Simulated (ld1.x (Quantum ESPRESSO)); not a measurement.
## Co (Z = 27) RRKJ: all-electron and pseudo phase curves

ld1.x (Quantum ESPRESSO) 7.5 input, shortened:

```
&input
   title='Co', zed=27., rel=1, dft='PBE', iswitch=3,
   config='[Ar] 3d8 4s1 4p0 4f-2'
 /
 &inputp
   pseudotype=2, tm=.false., rho0=0.001, lloc=0,
   nlcc=.true.
 /
4
3P  2  1   6.00   0.00  1.00  1.00  0.0
3D  3  2   8.00   0.00  1.00  1.00  0.0
4F  4  3  -2.00   0.30  2.20  2.20  0.0
4S  1  0   1.00   0.00  2.70  2.70  0.0
 &test
   configts(1)='3p6 3d8 4s1 4p0'
 /
```

The phase is arctan(r·u′/u) with u = r·R(r), unwrapped; energies in Ry, scanned from -6 to 5 Ry. A pole is an energy at which the radial function vanishes at the test radius. The pseudo phase is shifted by a multiple of π to meet the all-electron one at the reference energy, and phase errors are pseudo minus all-electron; the curves can meet again beyond the range given. Levels narrower than the energy grid can be missing from the lists of poles.

| channel | radius (bohr) | reference energy (Ry) | poles, all-electron | poles, pseudo | unbroken range about the reference energy with phases within 0.05 rad | phase error 1 Ry above the reference energy (rad) |
| --- | --- | --- | --- | --- | --- | --- |
| s | 2.96 | -0.32 | 0.79 | 0.73, 4.64 | below 1.6 | -0.011 |
| p | 2.96 | -4.48 | -4.48, 1.64 | -4.48, 2.49 | below -0.6 | +0.000 |
| d | 2.96 | -0.31 | -0.23, 3.21 | -0.23, 3.99 | below 0.7 | +0.054 |
| f | 2.96 | 0.30 | 3.98 | 3.62 | below 1.8 | -0.004 |

Phases in the d channel:

```json
{"E (Ry)": "-6.00", "all-electron": "1.435", "pseudo": "1.435"}
{"E (Ry)": "-5.74", "all-electron": "1.433", "pseudo": "1.433"}
{"E (Ry)": "-5.48", "all-electron": "1.429", "pseudo": "1.429"}
{"E (Ry)": "-5.22", "all-electron": "1.426", "pseudo": "1.426"}
{"E (Ry)": "-4.96", "all-electron": "1.423", "pseudo": "1.423"}
{"E (Ry)": "-4.70", "all-electron": "1.419", "pseudo": "1.419"}
{"E (Ry)": "-4.44", "all-electron": "1.415", "pseudo": "1.415"}
{"E (Ry)": "-4.18", "all-electron": "1.410", "pseudo": "1.410"}
{"E (Ry)": "-3.92", "all-electron": "1.405", "pseudo": "1.405"}
{"E (Ry)": "-3.66", "all-electron": "1.400", "pseudo": "1.399"}
{"E (Ry)": "-3.40", "all-electron": "1.394", "pseudo": "1.393"}
{"E (Ry)": "-3.14", "all-electron": "1.387", "pseudo": "1.387"}
{"E (Ry)": "-2.88", "all-electron": "1.379", "pseudo": "1.379"}
{"E (Ry)": "-2.62", "all-electron": "1.371", "pseudo": "1.371"}
{"E (Ry)": "-2.36", "all-electron": "1.361", "pseudo": "1.361"}
{"E (Ry)": "-2.10", "all-electron": "1.349", "pseudo": "1.349"}
{"E (Ry)": "-1.84", "all-electron": "1.336", "pseudo": "1.336"}
{"E (Ry)": "-1.58", "all-electron": "1.319", "pseudo": "1.319"}
{"E (Ry)": "-1.32", "all-electron": "1.296", "pseudo": "1.297"}
{"E (Ry)": "-1.06", "all-electron": "1.266", "pseudo": "1.266"}
{"E (Ry)": "-0.80", "all-electron": "1.214", "pseudo": "1.216"}
{"E (Ry)": "-0.54", "all-electron": "1.071", "pseudo": "1.075"}
{"E (Ry)": "-0.28", "all-electron": "-1.377", "pseudo": "-1.376"}
{"E (Ry)": "-0.02", "all-electron": "-1.820", "pseudo": "-1.813"}
{"E (Ry)": "0.24", "all-electron": "-1.936", "pseudo": "-1.922"}
{"E (Ry)": "0.50", "all-electron": "-2.054", "pseudo": "-2.025"}
{"E (Ry)": "0.76", "all-electron": "-2.238", "pseudo": "-2.170"}
{"E (Ry)": "1.02", "all-electron": "-2.595", "pseudo": "-2.420"}
{"E (Ry)": "1.28", "all-electron": "-3.273", "pseudo": "-2.891"}
{"E (Ry)": "1.54", "all-electron": "-3.933", "pseudo": "-3.556"}
{"E (Ry)": "1.80", "all-electron": "-4.271", "pseudo": "-4.035"}
{"E (Ry)": "2.06", "all-electron": "-4.442", "pseudo": "-4.286"}
{"E (Ry)": "2.32", "all-electron": "-4.542", "pseudo": "-4.426"}
{"E (Ry)": "2.58", "all-electron": "-4.609", "pseudo": "-4.513"}
{"E (Ry)": "2.84", "all-electron": "-4.658", "pseudo": "-4.572"}
{"E (Ry)": "3.10", "all-electron": "-4.698", "pseudo": "-4.616"}
{"E (Ry)": "3.36", "all-electron": "-4.732", "pseudo": "-4.650"}
{"E (Ry)": "3.62", "all-electron": "-4.764", "pseudo": "-4.679"}
{"E (Ry)": "3.88", "all-electron": "-4.795", "pseudo": "-4.703"}
{"E (Ry)": "4.14", "all-electron": "-4.829", "pseudo": "-4.724"}
{"E (Ry)": "4.40", "all-electron": "-4.869", "pseudo": "-4.744"}
{"E (Ry)": "4.66", "all-electron": "-4.919", "pseudo": "-4.764"}
{"E (Ry)": "4.92", "all-electron": "-4.990", "pseudo": "-4.783"}
```

Cost: the run behind this took 1.2 s of wall time on one thread (processor not recorded).
